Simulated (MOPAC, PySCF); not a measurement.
Precursor series W OH-CH3. All species are isolated molecules in the gas phase. One relaxed conformer stands for each flexible species; it need not be the lowest.

Quantity: redistribution energy (mixed species minus the weighted end members), in kcal/mol. Semi-empirical values (MOPAC) are differences of heats of formation.

Level 1: TPSSh-D3(BJ)/def2-TZVP // BP86-D3(BJ)/def2-SVP (PySCF)
Level 2: B3LYP/6-31G* (LANL2DZ on W) // BP86-D3(BJ)/def2-SVP (PySCF)
Level 3: M06-2X/6-31G* (LANL2DZ on W) // BP86-D3(BJ)/def2-SVP (PySCF)
Level 4: PM7 // BP86-D3(BJ)/def2-SVP (MOPAC)

| species | level 1 | level 2 | level 3 | level 4 |
|---|---|---|---|---|
| 1 of 6 OH replaced by CH3: [W(OH)5(CH3)] | -1.48 | -2.28 | [?] | -1.99 |
| 5 of 6 OH replaced by CH3: [W(OH)(CH3)5] | -3.63 | -4.04 | -4.63 | 1.34 |
| 3 of 6 OH replaced by CH3: [W(OH)3(CH3)3] | -3.45 | -3.70 | -4.27 | 10.7 |
| 2 of 6 OH replaced by CH3: [W(OH)4(CH3)2] | [?] | -3.85 | [?] | [?] |

Question: Complete the blanks.

Answer: 
- 1 of 6 OH replaced by CH3: [W(OH)5(CH3)], level 3: -1.50
- 2 of 6 OH replaced by CH3: [W(OH)4(CH3)2], level 1: -2.60
- 2 of 6 OH replaced by CH3: [W(OH)4(CH3)2], level 3: -3.62
- 2 of 6 OH replaced by CH3: [W(OH)4(CH3)2], level 4: -0.50
